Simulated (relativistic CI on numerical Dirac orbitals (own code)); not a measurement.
## Slater and spin-orbit integrals, Np42+

Method of calculation: Dirac-Coulomb-Breit CI, KLI orbitals optimised for each configuration, model QED, unscaled Slater integrals (own radial code, finite nucleus).

Slater integrals F^k, G^k are unscaled and averaged over j, outside the closed core [Ar] 3d10 4p6 4d10; ζ comes from projecting the Hamiltonian with its Breit term on Σ l·s of the shell.

- 4s2.4f5: F^2(4f,4f) = 349460, F^4(4f,4f) = 228780, F^6(4f,4f) = 167640, ζ(4f) = 34141 cm⁻¹; <r>(4f) = 0.3031, <r^2>(4f) = 0.1046 (bohr units).
- 4s2.4f4.5s: F^2(4f,4f) = 351940, F^4(4f,4f) = 230500, F^6(4f,4f) = 168930, ζ(4f) = 34701, G^3(4f,5s) = 45778 cm⁻¹; <r>(4f) = 0.3013, <r^2>(4f) = 0.1033, <r>(5s) = 0.5429, <r^2>(5s) = 0.3292 (bohr units).
- 4s2.4f4.5p: F^2(4f,4f) = 352110, F^4(4f,4f) = 230630, F^6(4f,4f) = 169030, ζ(4f) = 34756, F^2(4f,5p) = 141960, G^2(4f,5p) = 40240, G^4(4f,5p) = 39112, ζ(5p) = 558980 cm⁻¹; <r>(4f) = 0.3012, <r^2>(4f) = 0.1033, <r>(5p) = 0.575, <r^2>(5p) = 0.3709 (bohr units).

Averages of the first 8 configurations, taken without configuration mixing, which lowers the lowest level and can move excited configurations by several eV; other configurations of the list can lie among them:

| Configuration | Parity | States | Average energy above the lowest level (eV) |
| --- | --- | --- | --- |
| 4s2.4f5 | odd | 2002 | 52.7 |
| 4s2.4f4.5s | even | 2002 | 412.4 |
| 4s2.4f4.5p | odd | 6006 | 557.0 |
| 4s2.4f3.5s2 | odd | 364 | 787.5 |
| 4s2.4f3.5s.5p | even | 4368 | 928.1 |
| 4s.4f6 | even | 6006 | 1152.5 |
| 4s2.4f3.5p2 | odd | 5460 | 1076.7 |
| 4s2.4f4.6s | even | 2002 | 1015.1 |

The run behind this needed 1 s on one thread (processor not recorded).
